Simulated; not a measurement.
Someone proposes this structure and relaxes it. C2H5Cl2Si (intended: SMILES [CH2][Si](C)(Cl)Cl), torsions set: C1-Si2-C3-H8 = 180 deg, H6-C1-Si2-C3 = 90 deg.

```xyz
10

C     -0.8251    -1.5301    -0.3374
Si     0.4814    -0.3514     0.2248
C      0.0186     1.4819    -0.0324
Cl     2.2017    -0.7420    -0.7809
Cl     0.8101    -0.6289     2.2209
H     -0.8516    -1.9157    -1.3426
H     -1.6048    -1.8882     0.3092
H      0.8126     2.1400     0.3108
H     -0.8863     1.7385     0.5107
H     -0.1566     1.6960    -1.0831
```
Charge 0, spin multiplicity 2.

Method: PBE0/def2-TZVP, unrestricted as run.

After 8 energy evaluations the energy has fallen by 1.15 kcal/mol and the intended bonds are there. The end point (Cs): first-order saddle, 50i cm⁻¹. The set torsions now read -180, 89°. The lowest imaginary mode moves mainly H7, H6. The symmetry of the start probably held the run here.
Pushed off the saddle, the structure relaxes by a further 0.18 kcal/mol and now the bonds are those of the previous point (now against before: another conformation, C–Si–C–H torsions 7/60/174/180° against 60/89/91/180°). The end point (C1): minimum. The set torsions now read 180, 174°.

Final geometry:
```xyz
10

C     -0.8097    -1.4931    -0.3604
Si     0.4854    -0.3183     0.1692
C     -0.0265     1.4550     0.0514
Cl     2.1631    -0.6252    -0.9829
Cl     1.0124    -0.7399     2.1153
H     -0.6254    -2.5593    -0.4402
H     -1.8193    -1.1740    -0.6004
H      0.7821     2.1081     0.3841
H     -0.9010     1.6386     0.6804
H     -0.2758     1.7094    -0.9815
```

At the end point <S²> = 0.75. Bonds are judged by distance (1.2 times the sum of covalent radii, 1.32 for bridging hydrogen, 1.5 where pieces are held stiffly; atoms across a flat four-ring of two O, N, S or halogen bridges, and doubly bridged s-block atoms, are not joined).
